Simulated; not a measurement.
Reaction (ligand exchange at a B–C bond): `B[CH2][SnH2][Cl]` + `O[SiH2]F` → `BO[SiH2]F` + `[CH3][SnH2][Cl]`

Calculated with an electronic-structure code (gas phase, PBE0-D4/def2-TZVP geometries, no zero-point term in ΔE). CCSD(T)/CBS adds triple-zeta CCSD(T) − MP2 to the extrapolated MP2 energy (def2 sets, frozen cores). DFT in def2-TZVPP. def2 core potentials past Kr. For Sn outer-core shells are correlated without core-valence functions, which leaves a few kJ/mol of doubt a bond. One conformer a species, not always the lowest.

`B[CH2][SnH2][Cl]`:

Z-matrix (Å, degrees):
```
Sn
C 1 2.183
B 1 2.815 2 32.4
Cl 1 2.333 2 104.8 3 -104.3
H 1 1.701 2 116.3 3 12.4
H 1 1.702 2 109.5 3 141.7
H 2 1.091 1 103.8 3 -122.2
H 2 1.091 1 101.3 3 121.3
H 3 1.198 1 105.3 2 -117.1
H 3 1.199 1 108.3 2 114.7
```

`O[SiH2]F`:

```xyz
6

O    -1.041   -0.537   -0.498
Si    0.296    0.260   -0.014
F     1.516   -0.747    0.198
H    -1.506   -1.092    0.129
H     0.646    1.185   -1.107
H     0.089    0.930    1.292
```

`BO[SiH2]F`:

Cartesian coordinates in Å:
```
B -0.978 1.223 -0.033
O -0.108 0.405 0.600
Si 0.780 -0.876 0.087
F 0.126 -2.194 0.690
H -1.518 2.075 0.611
H -1.181 1.084 -1.210
H 0.740 -0.975 -1.388
H 2.139 -0.742 0.642
```

`[CH3][SnH2][Cl]`:

Cartesian coordinates in Å:
```
C -0.660 0.166 -0.967
Sn 0.673 -0.215 0.646
Cl -0.428 0.542 2.569
H -0.876 1.233 -1.010
H -0.211 -0.152 -1.908
H -1.587 -0.383 -0.805
H 0.969 -1.873 0.912
H 2.120 0.684 0.564
```

Question: Is it downhill or uphill in electronic energy at CCSD(T)/CBS, and by how much? (Best estimate.)

Answer: the program gave: Downhill: ΔE = -102.4 kJ/mol.

Question: What do these levels give: PBE0-D4, B2PLYP, r2SCAN, HF/def2-TZVPP, SCS-MP2/def2-TZVPP, CCSD/def2-TZVPP? (Estimate.)

Answer: the program gave: PBE0-D4 -98.9, B2PLYP -110.0, r2SCAN -102.4, HF/def2-TZVPP -126.6, SCS-MP2/def2-TZVPP -107.9, CCSD/def2-TZVPP -107.7 kJ/mol.

Largest T1 diagnostic among the species: 0.013.

In def2-TZVPP, CCSD(T) changes the Hartree–Fock value by +21.8 kJ/mol (the triples alone add +2.9 kJ/mol) and MP2 changes it by +24.6 kJ/mol. The D4 term adds +3.1 kJ/mol with B3LYP and +1.6 kJ/mol with PBE0; it sums over pairs of atoms, weighted by their polarisabilities, and B3LYP, whose exchange is more repulsive, gets the larger term.

B3LYP here is the variant with VWN-RPA as its local correlation; programs differ in this.

Wall times of runs on species here (6 to 10 atoms): PBE0-D4/def2-TZVPP single point (4 runs), 1.4 to 3.1 s each on 2 to 4 threads; PBE0-D4/def2-TZVP relaxation (4 runs), 12 to 45 s each on 2 to 4 threads; CCSD(T)/def2-TZVPP single point (4 runs), 16 s to 2.7 min each on 2 to 4 threads; PBE0-D4/def2-TZVP vibrational analysis (3 runs), 38 to 83 s each on 2 threads. The processor was Arm Neoverse V1 (where recorded). Some hosts were shared, and the program was a development build.
